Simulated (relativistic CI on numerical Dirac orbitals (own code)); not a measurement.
# Line list: Electric-dipole lines, Ts LXXXIX

Method of calculation: Dirac-Coulomb-Breit CI, separate exchange-only KLI orbitals for each configuration, QED by a radiative potential, unscaled Slater integrals (own radial code, finite nucleus).

Configuration list (outside the closed core [Ar]): 3d10 4s, 3d10 4p, 3d10 4d, 3d10 4f, 3d10 5s, 3d10 5p, 3d9 4s2, 3d10 5d, 3d9 4p2, 3d8 4s 4p2, 3d10 5f, 3d10 5g, 3d9 4s 4p, 3d9 4p 4d, 3d10 6s, 3d8 4s 4d2. Levels of other configurations are missing.

| λ vac (Å) | Lower | Upper | A (s⁻¹) | gf | Branching (%) |
| --- | --- | --- | --- | --- | --- |
| 3.8399 | 3d10 4p 2P°_3/2 [3] | 3d10 5d 2D_5/2 [18] | 7.96e+13 | 1.06e+00 | 89.6 |
| 4.0505 | 3d10 4d 2D_3/2 [4] | 3d10 5f 2F°_5/2 [20] | 1.53e+14 | 2.26e+00 | 91.9 |
| 4.3025 | 3d10 4d 2D_5/2 [5] | 3d10 5f 2F°_7/2 [21] | 1.66e+14 | 3.69e+00 | 99.2 |
| 4.6731 | 3d10 4f 2F°_5/2 [6] | 3d10 5g 2G_7/2 [26] | 2.84e+14 | 7.44e+00 | 96.2 |
| 4.7676 | 3d10 4f 2F°_7/2 [7] | 3d10 5g 2G_9/2 [27] | 2.87e+14 | 9.78e+00 | 99.7 |
| 5.4974 | 3d10 4p 2P°_3/2 [3] | 3d10 5s 2S_1/2 [8] | 1.20e+14 | 1.09e+00 | 78.1 |
| 6.0305 | 3d10 4d 2D_3/2 [4] | 3d10 5p 2P°_1/2 [9] | 6.54e+13 | 7.14e-01 | 43.6 |
| 7.7475 | 3d9 4p2 2D_3/2 [28] | 3d9 4p 4d 2D°_3/2 [84] | 6.81e+13 | 2.45e+00 | n/a |
| 7.7506 | 3d9 4p2 2D_5/2 [16] | 3d9 4p 4d 2D°_5/2 [53] | 7.16e+13 | 3.87e+00 | n/a |
| 7.7796 | 3d9 4p2 2D_5/2 [16] | 3d9 4p 4d 2F°_7/2 [52] | 6.96e+13 | 5.05e+00 | n/a |
| 7.7819 | 3d9 4p2 2D_3/2 [28] | 3d9 4p 4d 2F°_5/2 [83] | 7.06e+13 | 3.85e+00 | n/a |
| 7.7853 | 3d9 4p2 2D_5/2 [16] | 3d9 4p 4d 2P°_3/2 [51] | 6.93e+13 | 2.52e+00 | n/a |
| 7.7938 | 3d9 4p2 2F_7/2 [45] | 3d9 4p 4d 2G°_9/2 [112] | 4.31e+13 | 3.93e+00 | n/a |
| 7.8023 | 3d9 4p2 2G_7/2 [74] | 3d9 4p 4d 2H°_9/2 [144] | 5.41e+13 | 4.94e+00 | n/a |
| 7.8098 | 3d9 4p2 2G_9/2 [41] | 3d9 4p 4d 2H°_11/2 [105] | 5.40e+13 | 5.92e+00 | n/a |
| 7.8187 | 3d10 4p 2P°_1/2 [2] | 3d10 4d 2D_3/2 [4] | 5.19e+13 | 1.90e+00 | 99.8 |
| 8.1309 | 3d9 4s 4p 4F°_9/2 [30] | 3d9 4p2 4F_9/2 [94] | 3.79e+13 | 3.75e+00 | 41.8 |
| 8.1423 | 3d9 4s 4p 4D°_5/2 [11] | 3d9 4p2 2F_5/2 [40] | 2.29e+13 | 1.36e+00 | 49.1 |
| 8.1505 | 3d9 4s 4p 4D°_5/2 [11] | 3d9 4p2 2D_3/2 [39] | 2.48e+13 | 9.90e-01 | 32.3 |
| 8.1777 | 3d9 4s 4p 2F°_7/2 [12] | 3d9 4p2 2F_7/2 [45] | 2.20e+13 | 1.76e+00 | 48.7 |
| 8.1805 | 3d9 4s 4p 4D°_5/2 [11] | 3d9 4p2 4D_7/2 [38] | 3.46e+13 | 2.78e+00 | 74.4 |
| 8.1833 | 3d9 4s2 2D_5/2 [10] | 3d9 4s 4p 2D°_5/2 [37] | 6.14e+13 | 3.70e+00 | 99.8 |
| 8.1875 | 3d9 4s2 2D_3/2 [19] | 3d9 4s 4p 2D°_3/2 [60] | 6.26e+13 | 2.52e+00 | 97.9 |
| 8.1895 | 3d9 4s 4p 2F°_5/2 [13] | 3d9 4p2 2F_7/2 [45] | 2.25e+13 | 1.81e+00 | 49.9 |
| 8.2030 | 3d9 4s 4p 2P°_3/2 [24] | 3d9 4p2 2F_5/2 [77] | 3.67e+13 | 2.22e+00 | 30.4 |
| 8.2035 | 3d9 4s2 2D_5/2 [10] | 3d9 4s 4p 2P°_3/2 [36] | 6.18e+13 | 2.50e+00 | 54.5 |
| 8.2085 | 3d9 4s2 2D_3/2 [19] | 3d9 4s 4p 2F°_5/2 [59] | 6.12e+13 | 3.71e+00 | 99.7 |
| 8.2129 | 3d9 4s 4p 2P°_3/2 [14] | 3d9 4p2 2D_5/2 [43] | 1.95e+13 | 1.18e+00 | 43.2 |
| 8.2148 | 3d9 4s2 2D_5/2 [10] | 3d9 4s 4p 2F°_7/2 [35] | 6.16e+13 | 4.98e+00 | 99.8 |
| 8.2221 | 3d9 4s 4p 2D°_5/2 [37] | 3d9 4p2 2D_5/2 [99] | 4.80e+13 | 2.92e+00 | 50.9 |
| 8.2240 | 3d9 4s 4p 2F°_5/2 [23] | 3d9 4p2 2G_7/2 [74] | 4.45e+13 | 3.61e+00 | 99.7 |
| 8.2266 | 3d9 4s 4p 2F°_7/2 [12] | 3d9 4p2 2G_9/2 [41] | 4.46e+13 | 4.52e+00 | 99.7 |
| 8.2770 | 3d10 4s 2S_1/2 [1] | 3d10 4p 2P°_3/2 [3] | 4.56e+13 | 1.87e+00 | 100.0 |
| 8.3123 | 3d9 4s 4p 2F°_5/2 [59] | 3d9 4p2 2F_7/2 [135] | 4.74e+13 | 3.93e+00 | 52.3 |
| 8.3216 | 3d9 4s 4p 2F°_7/2 [35] | 3d9 4p2 4F_9/2 [94] | 4.61e+13 | 4.79e+00 | 50.9 |
| 10.719 | 3d10 5p 2P°_3/2 [15] | 3d10 6s 2S_1/2 [29] | 4.31e+13 | 1.48e+00 | 36.2 |
| 16.332 | 3d10 5p 2P°_1/2 [9] | 3d10 5d 2D_3/2 [17] | 1.59e+13 | 2.54e+00 | 28.6 |
| 17.305 | 3d10 5s 2S_1/2 [8] | 3d10 5p 2P°_3/2 [15] | 1.33e+13 | 2.40e+00 | 28.0 |
| 23.680 | 3d10 4p 2P°_3/2 [3] | 3d10 4d 2D_5/2 [5] | 2.76e+12 | 1.39e+00 | 98.1 |
| 23.710 | 3d10 4d 2D_3/2 [4] | 3d10 4f 2F°_5/2 [6] | 1.85e+12 | 9.37e-01 | 96.2 |
| 23.879 | 3d9 4p2 2G_9/2 [41] | 3d9 4p 4d 2H°_11/2 [64] | 2.57e+12 | 2.64e+00 | n/a |
| 32.992 | 3d10 4d 2D_5/2 [5] | 3d10 4f 2F°_7/2 [7] | 7.46e+11 | 9.73e-01 | 99.9 |
| 48.231 | 3d10 5p 2P°_3/2 [15] | 3d10 5d 2D_5/2 [18] | 9.21e+11 | 1.93e+00 | 1.0 |
| 50.432 | 3d10 5d 2D_3/2 [17] | 3d10 5f 2F°_5/2 [20] | 6.83e+11 | 1.56e+00 | 0.4 |
| 70.283 | 3d10 5d 2D_5/2 [18] | 3d10 5f 2F°_7/2 [21] | 2.74e+11 | 1.63e+00 | 0.2 |

Terms are leading LS components. Brackets give the number of a level in order of energy, since labels repeat. The list gives strong lines, with weight on those to low levels, without lines whose two gauges differ by over a factor of 2.5, among the lowest 173 of 912 levels, so that lines to higher ones, which can be the strongest, are missing. Levels whose partners in the same complex of configurations lie outside the list can be far off, and so can their lines. Rates are taken at the computed energies, electric ones in the length gauge.

At this charge energies of transitions that change n are usually good to better than 1 %, and those within a shell (Δn = 0) to a few per cent.

LS names give the leading component of a level, which can be under half, so a name can repeat, a term be missing and a line seem to break the LS rules.

Timing: the calculation behind this needed 1 s (wall time) on one thread (processor not recorded).
